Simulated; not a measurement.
The hassium ion Hs4+, configuration [Rn] 5f14 6d3 7s1 (not the ground configuration). Calculated with a radial shooting solver on a logarithmic mesh with Libxc functionals: scalar-relativistic Kohn-Sham, BLYP, spin-polarised, spherical densities, point nucleus; open shells are filled with parallel spins first (spin-orbit coupling, left out, can overturn this in heavy ions).

Local quantities along the radius. ELF = 1/(1 + alpha^2) is the electron localisation function; alpha = (tau - tau_W)/tau_unif compares the Pauli kinetic energy density with that of the uniform gas (summed over spins). tau is taken from the large components.

r (bohr)    ELF    alpha
0.001168  1.000  0.02022
0.001583  0.999  0.02702
0.002146  0.999  0.03823
0.002931  0.997  0.05898
0.003973  0.990  0.09904
0.005384  0.966   0.1862
0.007297  0.867   0.3910
0.009968  0.578   0.8548
0.01351   0.344    1.382
0.01831   0.417    1.182
0.02481   0.671   0.6996
0.0339    0.747   0.5822
0.04594   0.522   0.9560
0.06227   0.356    1.346
0.08439   0.624   0.7766
0.1153    0.635   0.7575
0.1562    0.333    1.414
0.2118    0.619   0.7843
0.287     0.642   0.7462
0.3921    0.291    1.561
0.5314    0.616   0.7903
0.7201    0.560   0.8856
0.976     0.468    1.066
1.333     0.518   0.9655
1.807     0.452    1.101
2.449     0.414    1.189
3.319     0.222    1.873
4.534     0.018    7.386
6.145     0.000    87.00

On this mesh the ELF has minima near r = 0.016, 0.062, 0.16, 0.39 bohr, which separate the shells, and maxima near 0.034 (0.75), 0.098 (0.70), 0.25 (0.71), 0.62 (0.64), 1.3 (0.52).

Cost: the calculation behind this needed 0.55 s of wall time on one thread (processor not recorded).
